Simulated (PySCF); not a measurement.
C2H8AlFO, neutral, multiplicity 1. Atoms are numbered in the order given.

```xyz
13

Al     0.2693    -1.2473    -0.1169
H      1.6358    -1.5844     0.6265
H      0.1217    -1.4465    -1.6938
F     -1.1675    -1.4810     0.7566
C      1.3584     1.4631    -0.4890
O      0.2602     0.7217     0.0340
C     -0.9979     1.4031     0.0295
H      1.4779     2.3958     0.0840
H      2.2544     0.8394    -0.3689
H      1.1956     1.6897    -1.5556
H     -1.2877     1.6519    -1.0049
H     -0.9156     2.3194     0.6344
H     -1.7203     0.7082     0.4736
```

The structure is a stationary point at ωB97X-D3(BJ)/def2-SVP. The structure was generated by enumeration; whether it is a known compound was not checked.

Method: TDDFT-PBE/def2-SVPD in PySCF 2.14.0.

Vertical excitations. 

```
state  energy (eV)  λ (nm)      f                          main pairs
-----  -----------  ------  -----  ----------------------------------
S1            5.69     218  0.009                      HOMO→LUMO 99 %
S2            6.10     203  0.011                    HOMO→LUMO+1 99 %
S3            6.30     197  0.001                    HOMO→LUMO+2 99 %
S4            6.93     179  0.004  HOMO→LUMO+3 80 %, HOMO→LUMO+4 17 %
S5            7.08     175  0.072  HOMO→LUMO+4 72 %, HOMO→LUMO+5 15 %
S6            7.18     173  0.019                    HOMO−1→LUMO 90 %
S7            7.35     169  0.003  HOMO→LUMO+5 68 %, HOMO→LUMO+6 15 %
S8            7.45     167  0.008                    HOMO→LUMO+6 72 %
S9            7.52     165  0.016                    HOMO−2→LUMO 86 %
S10           7.63     163  0.079                  HOMO−1→LUMO+1 76 %
T1            5.50     225      0                      HOMO→LUMO 95 %
T2            5.95     208      0                    HOMO→LUMO+1 86 %
T3            6.10     203      0                    HOMO→LUMO+2 88 %
T4            6.62     187      0  HOMO→LUMO+3 54 %, HOMO→LUMO+4 34 %
```
Triplets are in the Tamm–Dancoff approximation, which puts them higher than full response would, so one can lie above its singlet here.
